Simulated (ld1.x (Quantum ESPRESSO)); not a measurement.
## radium (Ra), PAW: configuration errors across variants

```json
{"Element": "radium", "Generator": "ld1.x (Quantum ESPRESSO) 7.5", "Type": "PAW", "Functional": "PBEsol", "Relativity": "scalar-relativistic", "Frozen core": "[Xe] 4f14 5d10", "Valence charge": "10", "Reference configuration": "6s2 6p6 6d0 7s0 7p0 (charge +2)", "Partial waves": "6s (bound): rcut 2.30, rcutus 2.75 bohr; 7s (bound, empty): rcut 2.30, rcutus 2.75 bohr; 6p (bound): rcut 3.15, rcutus 3.60 bohr; 7p (bound, empty): rcut 3.15, rcutus 3.60 bohr; 6d (bound, empty): rcut 2.35, rcutus 2.75 bohr; 6d channel at -0.2 Ry: rcut 2.35, rcutus 2.75 bohr; 5f channel at 0.1 Ry: rcut 2.45, rcutus 3.20 bohr; 5f channel at 2.2 Ry: rcut 2.45, rcutus 3.20 bohr", "Local potential": "all-electron potential smoothed inside 2.15 bohr (lloc = -1)", "Core correction": "a·sin(br)/r model core inside 1.35 bohr", "Augmentation charge": "BESSEL, radius 2.25 bohr"}
```

All-electron excitation energies from the reference (eV): (1) 6s2 6p6 6d0 7s2 7p0 -15.546; (2) 6s2 6p6 6d0 7s1 7p0 -10.075; (3) 6s2 6p6 6d0 7s1.5 7p0 -13.363; (4) 6s2 6p6 6d0 7s1 7p1 -13.176; (5) 6s2 6p6 6d0.5 7s1.5 7p0 -14.553; (6) 6s2 6p5 6d0 7s2 7p0 5.289; (7) 6s2 6p6 6d1 7s0 7p0 -8.459.

The overlap operator is not positive definite (basis up to 400 Ry) in “base”, “core correction a·sin(br)/r model core inside 1.10 bohr”, “waves 6d (bound): rcut 2.35, rcutus 4.16 bohr; 6d channel at -0.2 Ry: rcut 2.35, rcutus 4.16 bohr”, “waves 5f channel at 0.1 Ry: rcut 2.45, rcutus 3.70 bohr; 5f channel at 2.2 Ry: rcut 2.45, rcutus 3.70 bohr”, “wave 5f channel at 0.1 Ry: rcut 2.45, rcutus 3.20 bohr becomes 5f channel at 0.53 Ry: rcut 2.45, rcutus 3.20 bohr”, “local potential all-electron potential smoothed inside 3.24 bohr (lloc = -1)”. Such files are unfit for use, however small their errors in these radial tests.

Tests that are not counted but printed errors over 1 eV. “waves 6d (bound): rcut 2.35, rcutus 4.16 bohr; 6d channel at -0.2 Ry: rcut 2.35, rcutus 4.16 bohr”: 6s2 6p6 6d0.5 7s1.5 7p0 (solver errors, printed error -467 eV).

3 further variants failed, have other tests or another functional or relativity, and are left out.

Errors AE − PS in meV (a dash: test not solved or not reliable):

```csv
change,(1),(2),(3),(4),(5),(6),(7),bound ghosts
base,+29,+13,+22,+15,+19,+43,+6.7,not determined (overlap not positive)
core correction a·sin(br)/r model core inside 1.10 bohr,+33,+14,+25,+15,+21,+47,+6.7,not determined (overlap not positive)
"waves 6d (bound): rcut 2.35, rcutus 4.16 bohr; 6d channel at -0.2 Ry: rcut 2.35, rcutus 4.16 bohr",+29,+13,+22,+15,–,+43,+8.6,not determined (overlap not positive)
"waves 5f channel at 0.1 Ry: rcut 2.45, rcutus 3.70 bohr; 5f channel at 2.2 Ry: rcut 2.45, rcutus 3.70 bohr",+29,+13,+22,+15,+19,+43,+6.7,not determined (overlap not positive)
"wave 5f channel at 0.1 Ry: rcut 2.45, rcutus 3.20 bohr becomes 5f channel at 0.53 Ry: rcut 2.45, rcutus 3.20 bohr",+29,+13,+22,+15,+19,+43,+6.7,not determined (overlap not positive)
local potential all-electron potential smoothed inside 3.24 bohr (lloc = -1),+8.1,+4.4,+6.5,+4.7,+5.8,+1.6,+1.2,not determined (overlap not positive)
```

Give the same row for: all radii but the core radius scaled by about 1.16 (s 3.20, p 4.18, d 3.20, f 3.72 bohr, rcut 2.68/3.66/2.72/2.84); local potential all-electron potential smoothed inside 2.50 bohr (lloc = -1); augmentation BESSEL, radius 2.62 bohr.

+45, +18, +33, –, +25, +63, -1.7; bound ghosts: none. Not counted: 6s2 6p6 6d0 7s1 7p1 (solver errors, printed error -558 eV).

Time and hardware: 7 timed runs behind this took 3.5 to 7.8 s of wall time each (median 4.5 s), on one thread (processor not recorded).
